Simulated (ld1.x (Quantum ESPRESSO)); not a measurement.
**PBE TM dataset for neptunium (Np), fully relativistic all-electron reference.**

ld1.x (Quantum ESPRESSO) 7.5 input, shortened:

```
&input
   title='Np', zed=93., rel=2, dft='PBE', iswitch=3,
   config='[Rn] 5f4 6d1 7s2 7p0', rel_dist='average'
 /
 &inputp
   pseudotype=2, tm=.true., lloc=0,
   nlcc=.true., new_core_ps=.true., rcore=1.80
 /
4
7P  2  1   0.00   0.00  3.70  3.70  0.0
6D  3  2   1.00   0.00  2.08  2.08  0.0
5F  4  3   4.00   0.00  1.70  1.70  0.0
7S  1  0   2.00   0.00  3.70  3.70  0.0
 &test
   configts(1)='5f4 6d1 7s2 7p0'
 /
```

Open shells are filled in proportion to 2j + 1 (rel_dist='average').

- Cutoffs needed: 100 Ry and 110 Ry (the cutoffs (Ry, on a coarse ladder) from which the occupation-weighted sum of valence levels, in a spherical-Bessel basis at the reference potential, stays within 10 and 1 mRy of its value at 400 Ry)
- Ghost test: no extra level below or beside the all-electron valence levels (p1/2, p3/2, d3/2, d5/2, f5/2, f7/2, s tested) (spherical-Bessel basis up to 400 Ry, 20 bohr box)
- Configuration tests: 3 of 7 tests not solved or not reliable; not counted: 5f5 6d1 7s0 7p0 (solver errors, printed error -719 meV)

Cost: the run behind this needed 3 s (wall time) on one thread (processor not recorded).
